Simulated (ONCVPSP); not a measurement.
## PBE ONCV dataset for Cm, scalar-relativistic all-electron reference.

```
Element                 : curium (Cm)
Generator               : ONCVPSP 4.0.1
Type                    : optimised norm-conserving Vanderbilt (ONCV)
Functional              : PBE
Relativity              : scalar-relativistic
Frozen core             : [Rn] 5f7
Valence charge          : 3
Reference configuration : 6d1 7s1 (charge +1)
Partial waves           : 7s: rc 2.80 bohr, ncon 4, nbas 7, qcut 2 1/bohr, local; p scattering state at 0.35 Ha: rc 3.50 bohr, ncon 3, nbas 6, qcut 2.2 1/bohr, 2 projectors, debl 3.2 Ha; 6d: rc 2.80 bohr, ncon 4, nbas 7, qcut 3.6 1/bohr, 2 projectors, debl 3.1 Ha
Local potential         : the s channel
Core correction         : Teter function, fcfact 1.75, rcfact 1.3
```

In the p channel the program set the typed energies aside and used 0.050, 3.250 Ha.

What the tests gave:

| Item | Value |
| --- | --- |
| Cutoffs needed | 5.5 Ha and 9.6 Ha (the cutoffs (Ha) at which the residual kinetic energy of the hardest occupied pseudo-wave falls to 1 and 0.1 mHa per electron) The cutoffs count occupied waves only; projector 2 of the p channel, the hardest unoccupied one, needs 15 Ha at the loose tolerance. |
| Ghost test | no bound ghost flagged; no localised positive-energy state flagged |
| Largest excitation error | +80 meV (all-electron minus pseudo) for 6d1 7s0, out of 4 test configurations |
| rms error of d²Exc/dni dnj | 19.29 mHa without and 12.59 mHa with the model core |

Generation and tests took about 7.7 s on one core of a shared server CPU.
